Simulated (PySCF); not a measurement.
This PySCF input asks for the NMR shieldings of SMILES C#C[Si@@H]1O[SiH2]C[C@@H]1Br, C4H7BrOSi2; the geometry comes from GFN2-xTB.

```python
import basis_set_exchange as bse
import numpy as np
from pyscf import gto, dft
from pyscf.prop import nmr

atoms = """
C     2.913113   -0.949066    1.215928
C     2.137642   -0.668197    0.340827
Si    0.895922   -0.294733   -0.971721
O     0.513555    1.300482   -0.976067
Si   -0.882219    1.824028   -0.287287
C    -1.481492    0.152982    0.429953
C    -0.836556   -0.924480   -0.428845
Br   -0.776139   -2.669983    0.499901
H     3.597248   -1.188999    1.978833
H     1.270841   -0.662718   -2.326655
H    -1.715527    2.326740   -1.373762
H    -0.509191    2.789264    0.734770
H    -2.564308    0.030243    0.475956
H    -1.111623    0.066641    1.455112
H    -1.455680   -1.124214   -1.305822
"""
names = dict.fromkeys(["C", "Si", "O", "Br", "H"], "pcSseg-1")
basis = {el: gto.basis.parse(bse.get_basis(n, elements=[el], fmt="nwchem")) for el, n in names.items()}
mol = gto.M(atom=atoms, basis=basis, charge=0, verbose=0)
mf = dft.RKS(mol, xc="PBE0")
mf.grids.level = 2
mf.grids.alignment = dft.numint.BLKSIZE   # the property module wants whole blocks of grid points
mf.conv_tol = 1e-9
mf.kernel()

calc = nmr.RKS(mf)   # GIAO
C = mf.mo_coeff
Co = C[:, mf.mo_occ > 0]
resp = mf.gen_response(singlet=True, hermi=2)
def vind(x):   # induced exchange potential for any number of trial vectors
    d = np.einsum("pi,xij,qj->xpq", C, 2 * x.reshape(-1, C.shape[1], Co.shape[1]), Co, optimize=True)
    return np.einsum("xpq,pi,qj->xij", resp(d - d.transpose(0, 2, 1)), C, Co, optimize=True).ravel()
mo1, _ = nmr.rhf.solve_mo1(calc, with_cphf=vind)
sigma = calc.kernel(mo1)
for i, s in enumerate(sigma):   # ppm
    w = np.linalg.eigvalsh((s + s.T) / 2)
    print("%2d %-2s iso %8.1f  s11 %8.1f  s22 %8.1f  s33 %8.1f" % (i, mol.atom_pure_symbol(i), w.mean(), *w))
```

Task: Give the expected output.

Result: 
```
 0 C  iso     82.2  s11     -4.2  s22      2.8  s33    248.0
 1 C  iso    100.3  s11      4.2  s22      8.5  s33    288.2
 2 Si iso    374.6  s11    345.1  s22    368.9  s33    409.7
 3 O  iso    280.8  s11    209.0  s22    308.5  s33    324.7
 4 Si iso    356.2  s11    310.8  s22    345.6  s33    412.1
 5 C  iso    162.8  s11    135.1  s22    164.5  s33    188.8
 6 C  iso    142.1  s11    104.9  s22    141.7  s33    179.7
 7 Br iso   2210.7  s11   1588.5  s22   2038.9  s33   3004.8
 8 H  iso     29.7  s11     24.2  s22     24.8  s33     39.9
 9 H  iso     26.7  s11     23.2  s22     23.9  s33     32.9
10 H  iso     26.7  s11     22.9  s22     24.1  s33     33.1
11 H  iso     26.5  s11     23.1  s22     23.9  s33     32.4
12 H  iso     29.9  s11     25.3  s22     27.8  s33     36.5
13 H  iso     30.0  s11     25.4  s22     29.7  s33     34.9
14 H  iso     28.1  s11     21.7  s22     28.2  s33     34.4
```

These numbers come from an equivalent density-fitted implementation of the same equations, which agrees with the script to about 0.01 ppm for H and up to a few tenths of a ppm for heavy atoms, so last digits may differ.

Relativistic effects, spin–orbit coupling among them, are left out; they matter for Br and for the light atoms bonded to it.

Size and cost of the density-fitted run: 209 basis functions, 68 s wall time on 1 thread of an AMD EPYC 7R43 64-Core, shared host; peak memory 0.92 GiB.
